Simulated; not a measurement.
Os, configuration [Xe] 4f14 5d6 6p2 (not the ground configuration).

Calculated with a radial shooting solver on a logarithmic mesh with Libxc functionals: scalar-relativistic Kohn-Sham, PBE, spin-polarised, spherical densities, finite nucleus; open shells are filled with parallel spins first (spin-orbit coupling, left out, can overturn this in heavy ions); Fermi nuclear charge, rms radius 5.4126 fm.

Energy parts (eV):
part                       energy
total                  -469409.47
kinetic                 520059.71
electron-nucleus      -1162970.78
Hartree                 182703.11
exchange-correlation     -9201.51

Orbitals (lengths in bohr, moments of r in powers of bohr; r(90%) holds 90 % of the orbital's charge):
| orbital | occ. | eigenvalue (eV) | r(90%) |
|---|---|---|---|
| 1s up | 1 | -73848.83 | 0.0323 |
| 1s down | 1 | -73848.82 | 0.0323 |
| 2s up | 1 | -12864.72 | 0.116 |
| 2s down | 1 | -12864.49 | 0.116 |
| 2p up | 3 | -11205.41 | 0.110 |
| 2p down | 3 | -11205.22 | 0.110 |
| 3s up | 1 | -2995.997 | 0.284 |
| 3s down | 1 | -2995.920 | 0.284 |
| 3p up | 3 | -2508.537 | 0.291 |
| 3p down | 3 | -2508.449 | 0.291 |
| 3d up | 5 | -1963.155 | 0.273 |
| 3d down | 5 | -1962.998 | 0.273 |
| 4s up | 1 | -634.5289 | 0.620 |
| 4s down | 1 | -634.3126 | 0.620 |
| 4p up | 3 | -474.5791 | 0.667 |
| 4p down | 3 | -474.3775 | 0.667 |
| 4d up | 5 | -275.7709 | 0.732 |
| 4d down | 5 | -275.5345 | 0.731 |
| 5s up | 1 | -95.1936 | 1.45 |
| 5s down | 1 | -93.3616 | 1.44 |
| 4f up | 7 | -54.9719 | 0.912 |
| 5p up | 3 | -54.7864 | 1.71 |
| 4f down | 7 | -54.5574 | 0.905 |
| 5p down | 3 | -52.4225 | 1.69 |
| 5d up | 5 | -10.1516 | 2.74 |
| 5d down | 1 | -7.2330 | 2.80 |
| 6p up | 2 | -3.2235 | 6.00 |

The highest occupied level is 6p up at -3.224 eV. Spin moment in Bohr magnetons: 6. The electron density at the nucleus is 1.789e+06 e/bohr^3 (large components only). Summed over all electrons, <r^2> = 80.67 bohr^2, which gives a Langevin (diamagnetic) susceptibility term of -63.9 x 10^-6 cm^3/mol. The density falls to 0.001 e/bohr^3 at r = 5.08 bohr. The spin density at the nucleus is -19.71 e/bohr^3 (1s -0.33, 2s -1.68, 3s 0.21, 4s 2.04, 5s -19.95).

The run behind this took 0.39 s of wall time on one thread (processor not recorded).
